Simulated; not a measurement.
Consider the hydrogenolysis of a B–N bond: `CB(C)N[SiH3]` + H₂ → `CBC` + `N[SiH3]`.

Computed with an electronic-structure code on PBE0-D4/def2-TZVP structures; ΔE is electronic, products minus reactants. CBS: MP2 limit from def2 TZ/QZ plus the TZ coupled-cluster correction, frozen cores. This one scheme is used for every species. DFT in def2-TZVPP. One conformer a species, not always the lowest.

`CB(C)N[SiH3]`:

```xyz
15

C     1.706   -0.275   -1.254
B     0.409   -0.197   -0.362
C    -0.564   -1.435   -0.274
N     0.122    0.982    0.366
Si   -1.247    1.285    1.395
H     2.278   -1.184   -1.043
H     2.379    0.580   -1.147
H     1.426   -0.343   -2.312
H    -0.754   -1.860   -1.265
H    -1.533   -1.239    0.194
H    -0.083   -2.232    0.305
H     0.790    1.735    0.288
H    -1.085    2.657    1.944
H    -2.529    1.210    0.646
H    -1.316    0.317    2.520
```

H₂:

```xyz
2

H    -0.259   -0.264   -0.048
H     0.259    0.264    0.048
```

`CBC`:

Z-matrix (Å, degrees):
```
C
B 1 1.558
H 1 1.093 2 113.7
H 1 1.102 2 105.5 3 114.6
H 1 1.092 2 115.1 3 -128.0
C 2 1.557 1 123.5 3 143.0
H 2 1.204 1 118.3 3 -36.9
H 6 1.102 2 105.4 1 -101.6
H 6 1.093 2 113.8 1 143.8
H 6 1.093 2 115.0 1 15.7
```

`N[SiH3]`:

```xyz
7

N     0.827   -0.654    0.158
Si   -0.467    0.465   -0.015
H     1.541   -0.704   -0.551
H     0.648   -1.566    0.547
H     0.117    1.792   -0.340
H    -1.468    0.148   -1.077
H    -1.198    0.521    1.278
```

```
          level  ΔE (kcal/mol)
      revPBE-D4           28.6
            PBE           24.9
           BLYP           23.0
CCSD/def2-TZVPP           25.7
```

What does CCSD(T)/CBS give? (An estimate is asked.)

The program gave: +27.0 kcal/mol. The listed levels differ from it by 1.6, -2.1, -4.0, -1.3 kcal/mol.

Largest T1 diagnostic among the species: 0.011.

In def2-TZVPP, CCSD(T) changes the Hartree–Fock value by +7.3 kcal/mol (the triples alone add +1.5 kcal/mol) and MP2 changes it by +8.5 kcal/mol. At CCSD(T), def2-SVP lies +2.6 kcal/mol from the extrapolated value and def2-TZVPP +0.2 kcal/mol. Leaving LDA and LC-ωPBE aside and taking each functional with its dispersion term where it has one, the values, not all of them listed here, spread over 3.4 kcal/mol, from B2PLYP to revPBE-D4. LDA lies +4.1 kcal/mol from PBE without D4.

CCSD(T)/CBS has its own doubt, a few kJ/mol and more with outer-core shells, so smaller differences from it don't rank the levels.

Wall-clock times of runs on species here (2 to 15 atoms): CCSD(T)/def2-SVP single point (4 runs), 0.1 to 8.5 s each on 2 to 4 threads; PBE-D4/def2-TZVPP single point (4 runs), 0.1 to 4.1 s each on 2 to 4 threads; PBE0-D4/def2-TZVPP single point (4 runs), 0.05 to 3.9 s each on 2 to 4 threads; LC-wPBE/def2-TZVPP single point (2 runs), 0.7 to 4.9 s each on 4 threads; CCSD(T)/def2-TZVPP single point (4 runs), 0.1 s to 10 min each on 2 to 4 threads; PBE0-D4/def2-TZVP vibrational analysis (4 runs), 0.15 s to 4.8 min each on 2 to 4 threads. The processor was Arm Neoverse V2 (where recorded). Some hosts were shared, so the times are rough. The program was a development build.
